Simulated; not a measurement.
Cm, 96 electrons, occupied as [Rn] 5f7 6d1 7s2. Calculated with a radial shooting solver on a logarithmic mesh with Libxc functionals: scalar-relativistic Kohn-Sham, RPBE, spin-unpolarised, spherical densities, finite nucleus; Fermi nuclear charge, rms radius 5.8153 fm.

Normalised radial functions P(r) = r R(r), r in bohr:

```
   r/bohr * 6s, o 6p (the largest magnitude, 1.02, reaches the edge; | marks zero, & curves that meet)
0.0007229                             o *
0.0009955                             o *
 0.001371                             o *
 0.001888                             o  *
   0.0026                             o  *
 0.003581                             o   *
 0.004931                             |o  *
 0.006791                             |o *
 0.009352                             | &
  0.01288                             |* o
  0.01774                           * |   o
  0.02442                         *   |   o
  0.03363                       *     |   o
  0.04632                         *   | o
  0.06379                           o |*
  0.08784                       o     |      *
    0.121                        o    |     *
   0.1666                          *  |o
   0.2294                  *          |       o
   0.3159                          *  |    o
   0.4351                      o      |            *
   0.5992                 o           |          *
   0.8251                  *          |o
    1.136  *                          |                  o
    1.565      *                      |                       o
    2.155                   *         |                o
    2.968                          *  |      o
    4.087                             * o
    5.628                             &
    7.751                             &
    10.67                             &
```

6s: eigenvalue -55.880 eV, 5 radial nodes at r = 0.0142, 0.0591, 0.152, 0.333, 0.716 bohr, <r> = 1.35 bohr, 90 % of the charge inside 1.91 bohr. 6p: eigenvalue -25.967 eV, 4 radial nodes at r = 0.0562, 0.159, 0.365, 0.817 bohr, <r> = 1.68 bohr, 90 % of the charge inside 2.43 bohr.

The calculation behind this needed 0.18 s of wall time on one thread (processor not recorded).
